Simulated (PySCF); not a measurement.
C2H9NSSi.
Atom-mapped SMILES: `[CH3:1][NH:2][SiH2:3][S:4][CH3:5]` (hydrogens: H6, H7, H8 on C1; H9 on N2; H10, H11 on Si3; H12, H13, H14 on C5)

Geometry (PBE0-D3(BJ)/def2-SVP, Å), atoms numbered from 1 in this order:
```
atom  x, y, z in Å
C1     1.816   -0.574    0.572
N2     0.833   -0.248   -0.432
Si3    0.112    1.299   -0.696
S4    -1.927    1.057   -1.295
C5    -2.535    0.022    0.078
H6     2.854   -0.591    0.189
H7     1.615   -1.555    1.036
H8     1.784    0.174    1.380
H9     0.738   -0.942   -1.167
H10    0.281    2.025    0.601
H11    0.673    2.132   -1.806
H12   -2.782    0.636    0.955
H13   -1.781   -0.729    0.350
H14   -3.443   -0.486   -0.271
```

The closed-shell ground state was solved at several levels (PySCF, density fitting, gas phase, non-relativistic).

| level | basis functions | HOMO (eV) | LUMO (eV) | gap (eV) | dipole (D) |
| --- | --- | --- | --- | --- | --- |
| BLYP/pcSseg-1 | 144 | -5.35 | -0.02 | 5.33 | 2.40 |
| PBE0/pcSseg-1 | 144 | -6.80 | 0.77 | 7.57 | 2.57 |
| LC-wPBE/pcSseg-1 | 144 | -9.50 | 3.02 | 12.52 | 2.65 |
| KT3/pcSseg-1 | 144 | -5.61 | -0.23 | 5.38 | 2.38 |
| PBE0/cc-pVDZ | 123 | -6.62 | 1.07 | 7.69 | 2.36 |
| B3LYP/6-31G* | 96 | -6.37 | 0.88 | 7.25 | 2.51 |

**Question.** What might B3LYP/def2-TZVP (221 basis functions) give for the same quantities?

**Answer.** HOMO -6.54 eV, LUMO 0.30 eV, gap 6.84 eV, dipole 2.26 D.

**Question.** Over all these levels, which gives the widest orbital gap and which the narrowest?

**Answer.** LC-wPBE/pcSseg-1 (range-separated hybrid) has the widest, 12.52 eV, and BLYP/pcSseg-1 (GGA) the narrowest, 5.33 eV. The two share the basis. From the narrowest to the widest the HOMO moves by -4.15 eV and the LUMO by +3.04 eV.

**Question.** How far do the dipole and the HOMO energy spread over the levels?

**Answer.** The dipole runs from 2.26 to 2.65 D (mean 2.45 D) and the HOMO from -9.50 to -5.35 eV.

One conformer stands for the species.

Wall times with 14 atoms in the input: PBE0/pcSseg-1 NMR shielding, 11 s; BLYP/pcSseg-1 NMR shielding, 18 s; KT3/pcSseg-1 NMR shielding, 18 s; PBE0/cc-pVDZ NMR shielding, 22 s; LC-wPBE/pcSseg-1 NMR shielding, 22 s; B3LYP/6-31G* indirect spin-spin coupling, 23 s; B3LYP/def2-TZVP indirect spin-spin coupling, 75 s. They ran on one thread of Arm Neoverse N1 or Arm Neoverse V1. This isn't a like-for-like benchmark. The hosts were shared with other jobs, which can slow a run.
